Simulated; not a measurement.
Values are calculated unless marked as measured or tabulated.
All-electron atom: Lr62+ in [Kr] 4d5. Level of theory: Dirac Kohn-Sham, relativistic LDA (MacDonald-Vosko exchange, VWN5 correlation), spin-unpolarised, spherical densities, finite nucleus; open shells fill j = l - 1/2 first; Fermi nuclear charge, rms radius 5.95 fm (estimated from 0.836 A^(1/3) + 0.57 fm) (a radial shooting solver on a logarithmic mesh with Libxc functionals).

Radial electron density D(r) = 4 pi r^2 rho(r):

r (bohr),D(r) (e/bohr)
0.001417,62.79
0.001802,79.96
0.00229,99.57
0.002888,119.9
0.003672,140.5
0.004668,158.0
0.005886,168.8
0.007483,171.1
0.009513,164.5
0.012,153.9
0.01525,147.6
0.01939,155.4
0.02445,177.0
0.03108,199.4
0.03951,200.1
0.04983,177.8
0.06335,160.8
0.07989,174.8
0.1016,189.2
0.1291,152.1
0.1628,94.91
0.207,76.53
0.2631,72.76
0.3318,41.81
0.4218,10.79
0.5363,1.080
0.6763,0.03934
0.8597,0.0003201

D(r) has 4 maxima, at r = 0.00702, 0.0353, 0.0984, 0.230 bohr, and minima at 0.0154, 0.0639, 0.205 bohr, inside which lie 2.14, 10.84, 29.87 electrons.

Timing: the run behind this took 0.09 s of wall time on one thread (processor not recorded).
